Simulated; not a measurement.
Results of a calculation; reference values are marked as such.
Dispersion coefficients C6 (hartree bohr^6) between ground-configuration atoms and ions, from the Casimir-Polder integral (3/pi) of alpha_A(iw) alpha_B(iw). Level of theory: scalar-relativistic Kohn-Sham, LDA (Slater exchange, Perdew-Wang correlation), spin-unpolarised, spherical densities, finite nucleus; Fermi nuclear charge, rms radius of each element as measured or else 0.836 A^(1/3) + 0.57 fm (a radial shooting solver on a logarithmic mesh with Libxc functionals). Response by self-consistent Sternheimer equations with the Hartree and adiabatic LDA kernel, the relativistic mass of each level held fixed and spin-orbit coupling left out. For heavy and open-shell atoms this level of theory can miss by tens of per cent.

\begin{tabular}{lrrrrrrr}
C6 & Lr & Lr+ & Lr2+ & Lr3+ & Lr4+ & Lr5+ & Lr6+ \\ \hline
Lr & 2676 &  &  &  &  &  &  \\
Lr+ & 1039 & 466.9 &  &  &  &  &  \\
Lr2+ & 567.1 & 269.4 & 160.9 &  &  &  &  \\
Lr3+ & 204.1 & 112.5 & 73.49 & 40.83 &  &  &  \\
Lr4+ & 167.3 & 93.81 & 62.01 & 35.29 & 30.61 &  &  \\
Lr5+ & 141.7 & 80.32 & 53.56 & 31.02 & 26.98 & 23.82 &  \\
Lr6+ & 122.5 & 70.03 & 47.01 & 27.59 & 24.05 & 21.27 & 19.03 \\
\end{tabular}

Static polarisabilities (bohr^3): Lr ([Rn] 5f14 7s2 7p1) 181.3, Lr+ ([Rn] 5f14 7s2) 45.87, Lr2+ ([Rn] 5f14 7s1) 22.65, Lr3+ ([Rn] 5f14) 5.957, Lr4+ ([Rn] 5f13) 4.723, Lr5+ ([Rn] 5f12) 3.913, Lr6+ ([Rn] 5f11) 3.330. The combination rule 2 Ca Cb / ((alpha_b/alpha_a) Ca + (alpha_a/alpha_b) Cb) gives 82.76 for Lr+-Lr4+, against 93.81 from the integral.

Time and hardware: 7 timed runs behind this took 1.1 to 1.4 s of wall time each (median 1.1 s), on one thread (processor not recorded).
